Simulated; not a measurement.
All-electron atom: Th+ in [Hg] 6p5 6d1 7s2 7d1 (not the ground configuration). All-electron calculation, scalar-relativistic Kohn-Sham, LDA (Slater exchange, Perdew-Zunger correlation), spin-polarised, spherical densities, finite nucleus; open shells are filled with parallel spins first (spin-orbit coupling, left out, can overturn this in heavy ions); Fermi nuclear charge, rms radius 5.7848 fm. Program: a radial shooting solver on a logarithmic mesh with Libxc functionals.

Normalised radial functions P(r) = r R(r), r in bohr:

r,6p down,7d down
0.001296,0.0031,0.0000
0.001814,0.0053,0.0000
0.002538,0.0090,0.0000
0.003552,0.0152,0.0001
0.00497,0.0255,0.0002
0.006955,0.0417,0.0005
0.009733,0.0659,0.0011
0.01362,0.0989,0.0026
0.01906,0.1364,0.0059
0.02667,0.1641,0.0123
0.03732,0.1528,0.0237
0.05222,0.0685,0.0401
0.07307,-0.0881,0.0560
0.1023,-0.2211,0.0556
0.1442,-0.1526,0.0184
0.2018,0.1425,-0.0473
0.2824,0.3231,-0.0832
0.3952,0.0311,-0.0263
0.5531,-0.4293,0.0884
0.7739,-0.3302,0.1250
1.083,0.3629,0.0048
1.515,0.8663,-0.1729
2.121,0.7318,-0.2218
2.968,0.3217,-0.0520
4.153,0.0718,0.2396
5.811,0.0068,0.4279
8.131,0.0002,0.3738
11.38,0.0000,0.1728
15.92,0.0000,0.0359
22.28,0.0000,0.0027

6p down: eigenvalue -36.066 eV, 4 radial nodes at r = 0.0613, 0.174, 0.404, 0.922 bohr, <r> = 1.82 bohr, 90 % of the charge inside 2.60 bohr. 7d down (empty): eigenvalue -3.470 eV, 4 radial nodes at r = 0.160, 0.428, 1.09, 3.16 bohr, <r> = 7.03 bohr, 90 % of the charge inside 10.1 bohr.

The run behind this took 0.64 s (wall time) on one thread of Intel Xeon Platinum 8259CL. The host was shared with other jobs, which can slow a run.
